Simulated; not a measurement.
A geometry optimisation was started from the structure below. AsH4, start shape: square pyramidal with the centre at the apex.

```xyz
5

As     0.0000     0.0000     0.5325
H      1.4275     0.0000    -0.1331
H      0.0000     1.4275    -0.1331
H     -1.4275     0.0000    -0.1331
H      0.0000    -1.4275    -0.1331
```
Charge 0, spin multiplicity 2.

Problem. Describe the outcome of relaxing it with frozen-core CCSD(T)/def2-TZVP, unrestricted as run.

Solution. After 5 energy evaluations the energy has fallen by 1.93 kcal/mol and the intended bonds are there, in a shape that is four-coordinate with largest angles of 121° and 121°. The end point (C4v): first-order saddle, 983i cm⁻¹. The lowest imaginary mode moves mainly H2, H3, H4, H5. The symmetry of the start probably held the run here.
Pushed off the saddle, the structure relaxes by a further 23.1 kcal/mol and now the bonds are those of the previous point, in a shape that is four-coordinate with largest angles of 173° and 97° (now against before: As–H 1.51/1.65 against 1.60 Å; sorted bond angles differing by up to 52°). The end point (C2v): minimum.

Final geometry:
```xyz
5

As     0.0000     0.0000     0.3624
H      1.6476     0.0000     0.4584
H      0.0000     1.1284    -0.6395
H     -1.6476     0.0000     0.4584
H      0.0000    -1.1284    -0.6395
```

At the end point <S²> of the reference = 0.80. Bonds are judged by distance (1.2 times the sum of covalent radii, 1.32 for bridging hydrogen, 1.5 where pieces are held stiffly; atoms across a flat four-ring of two O, N, S or halogen bridges, and doubly bridged s-block atoms, are not joined).
